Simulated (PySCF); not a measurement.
## Telling isomers of C5H10O3 apart by NMR

- geometry: GFN2-xTB
- shielding tensors at PBE0/pcSseg-1 (GIAO)
- run in PySCF 2.14
- relativity neglected, a single conformation, equivalent nuclei averaged, no solvent

δ = σ(ref) − σ, references computed at the same level: ¹H (σ = 31.72 ppm), ¹³C (σ = 186.93 ppm) against TMS. Where no couplings were computed, multiplicities follow the n + 1 count of equivalent neighbours, and m marks all less simple cases (inequivalent or close neighbours, rings, F or P nearby). Shifts are as computed. Against solution values, carbons near 30 ppm lie about +3 ppm off and those near 130 ppm about +5 ppm. Of 1211 compounds with measured shifts, 218 miss one by over three times the rms of a fit or turn the order of signals round; such compounds aren't used in these exercises.

(1) Tabulate the signals of `CCC1OCOCO1`, `COCOCC(C)=O`, `CO[C@H](C)OC(C)=O` and their relative energies.

(2) What is the quickest way to tell CCC1OCOCO1 from COCOCC(C)=O?

(3) What is the quickest way to tell CCC1OCOCO1 from CO[C@H](C)OC(C)=O?

(4) What is the quickest way to tell COCOCC(C)=O from CO[C@H](C)OC(C)=O?

## Answers

(1) 
| SMILES | carbon types | δC | δH | E rel. (kcal/mol) |
| --- | --- | --- | --- | --- |
| CCC1OCOCO1 | 1×CH 3×CH2 1×CH3 | 107.2, 96.3, 32.9, 10.3 | 5.41 (m, 2H), 5.16 (m, 2H), 4.60 (m, 1H), 1.71 (m, 2H), 0.99 (t, 3H) | 15.4 |
| COCOCC(C)=O | 1×C 2×CH2 2×CH3 | 214.8, 98.7, 75.5, 56.5, 22.7 | 4.96 (s, 2H), 4.07 (s, 2H), 3.52 (s, 3H), 2.31 (s, 3H) | 26.0 |
| CO[C@H](C)OC(C)=O | 1×C 1×CH 3×CH3 | 176.7, 97.3, 59.1, 23.4, 23.4 | 6.25 (q, 1H), 3.56 (s, 3H), 2.14 (s, 3H), 1.35 (d, 3H) | 0.0 |

Energies are electronic energies at PBE0/pcSseg-1 on these geometries, without zero-point or thermal terms, each for the one conformer computed, which needn't be the lowest.

(2) Count the carbon signals: 4 against 5. The first has an sp3 carbon bearing two oxygens (CH) at 107.2 ppm, the second a ketone carbonyl carbon (C) at 214.8 ppm. In the proton spectra the most deshielded non-exchanging signals are 5.41 (m, 2H) and 4.96 (s, 2H).

(3) Count the carbon signals: 4 against 5. The first has an sp3 carbon bearing two oxygens (CH2) at 96.3 ppm, the second an ester carbonyl carbon (C) at 176.7 ppm. Their most deshielded carbons lie at 107.2 and 176.7 ppm. In the proton spectra the most deshielded non-exchanging signals are 5.41 (m, 2H) and 6.25 (q, 1H).

(4) Both give the same number of carbon signals, but DEPT or the intensities differ. The first has an sp3 carbon bearing two oxygens (CH2) at 98.7 ppm, the second an sp3 carbon bearing two oxygens (CH) at 97.3 ppm. Their most deshielded carbons lie at 214.8 and 176.7 ppm. In the proton spectra the most deshielded non-exchanging signals are 4.96 (s, 2H) and 6.25 (q, 1H).

Cost: 3 timed runs behind this (PBE0/pcSseg-1 NMR shielding; inputs of 18 atoms) needed 21 to 43 s of wall time each, on one thread of Arm Neoverse N1 (where recorded). Some hosts were shared with other jobs.
